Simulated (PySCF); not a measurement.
A mixed set of molecules. Method: PySCF 2.14.0, density-fitted response routines, TDDFT wB97X-D/def2-SVPD, vertical, gas phase, core orbitals frozen in the response. Geometries: GFN2-xTB; one conformer of each isolated species. Triplets are in the Tamm–Dancoff approximation. 'Strongest' means the level of largest summed f among the lowest 8 singlets; it needn't be the same kind of state in each.

Question: Rank by computed lowest singlet excitation energy, highest first.
A. `N#CC[Si@@H]1CSCS1`
B. `CSS/C=C\[SiH2]C#N`
C. `[SiH3]NC1=CSC=C1S`
D. `N[Si](F)(F)[SiH2][SiH3]`

Answer: D (6.79 eV), A (5.09 eV), C (4.94 eV), B (4.53 eV).

| SMILES | S1 (eV) | T1 (eV) | f (strongest) | HOMO (eV) | f (S1) | first f ≥ 0.01 (nm) | S1 mainly |
| --- | --- | --- | --- | --- | --- | --- | --- |
| N[Si](F)(F)[SiH2][SiH3] | 6.79 | 6.15 | 0.29 | -10.21 | 0.035 | 183 | H→L (84%) |
| N#CC[Si@@H]1CSCS1 | 5.09 | 4.69 | 0.07 | -8.72 | 0.001 | 199 | H→L (76%) |
| [SiH3]Nc1cscc1S | 4.94 | 3.62 | 0.10 | -7.72 | 0.046 | 251 | H→L (37%) |
| CSS/C=C\[SiH2]C#N | 4.53 | 3.66 | 0.14 | -8.83 | 0.014 | 274 | H→L (81%) |

H and L stand for HOMO and LUMO.

- `N[Si](F)(F)[SiH2][SiH3]`: Löwdin shares by element: HOMO nitrogen 59%, silicon 15% or more, hydrogen 6% or more (atoms not listed hold the other 20%); LUMO silicon 65%, hydrogen 8% or more (atoms not listed hold the other 27%).
- `N#CC[Si@@H]1CSCS1`: Löwdin shares by element: HOMO sulfur 77%, carbon 15% or more; LUMO sulfur 53%, silicon 13%, carbon 8% or more (atoms not listed hold the other 26%).
- `[SiH3]Nc1cscc1S`: Löwdin shares by element: HOMO carbon 26% or more, sulfur 24% or more, nitrogen 22% (atoms not listed hold the other 29%); LUMO carbon 54% or more, sulfur 19% or more (atoms not listed hold the other 27%).
- `CSS/C=C\[SiH2]C#N`: Löwdin shares by element: HOMO sulfur 63%, carbon 22% or more; LUMO carbon 40% or more, sulfur 30% (atoms not listed hold the other 30%).

Cost: 4 timed runs behind this (TDDFT wB97X-D/def2-SVPD; inputs of 13 to 15 atoms) took 36 s to 3.6 min of wall time each, on one thread of Arm Neoverse V2 or Intel Xeon at 2.5 GHz. The hosts were shared with other jobs.
